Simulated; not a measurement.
C3H3, charge +1, singlet, geometry from GFN2-xTB (a state made from the parent by changing its charge). Base run: the program with SVWN5/STO-3G.

Here is a job for the program.
Input:
```yaml
crystal:
  periodic: [false, false, false]
  atoms:
    - {symbol: C, position_ang: [1.30991836, -0.18956670, 0.14913041]}
    - {symbol: C, position_ang: [0.09951087, -0.01440086, 0.01132902]}
    - {symbol: C, position_ang: [-1.21415766, 0.17570855, -0.13822833]}
    - {symbol: H, position_ang: [2.35816699, -0.34126549, 0.26847048]}
    - {symbol: H, position_ang: [-1.59621101, 1.02636950, -0.70262486]}
    - {symbol: H, position_ang: [-1.93358542, -0.51555000, 0.30076776]}
basis:
  gaussian:
    orbitals: STO-3G
hamiltonian:
  xc: {name: SVWN5}
total_charge: 1
```

Variants of this job, named by their change:

```
change                                                        ΔE vs base (eV)        outcome
------------------------------------------------------------  ---------------  -------------
base                                                                     0.00      converged
occupation = up:A1:7 B2:3 down:A1:7 B2:3                                22.20      converged
occupation = up:A1:7 B1:1 B2:2 down:A1:7 B1:1 B2:2                       0.00      converged
occupation = up:A1:7 B1:1 B2:1 A2:1 down:A1:7 B1:1 B2:1 A2:1                -  input refused
occupation = up:A1:6 B1:1 B2:3 down:A1:6 B1:1 B2:3                      28.81      converged
symmetry_tolerance_ang = 0.01                                            0.00      converged
occupation = up:A1:7 B2:2 A2:1 down:A1:7 B2:2 A2:1                          -  input refused
```

- occupation = up:A1:7 B1:1 B2:1 A2:1 down:A1:7 B1:1 B2:1 A2:1: ended with `Error: 1 electrons of one spin were asked for in irrep 3 (counted from 0), which has 0 orbitals`
- occupation = up:A1:7 B2:2 A2:1 down:A1:7 B2:2 A2:1: ended with `Error: 1 electrons of one spin were asked for in irrep 3 (counted from 0), which has 0 orbitals`
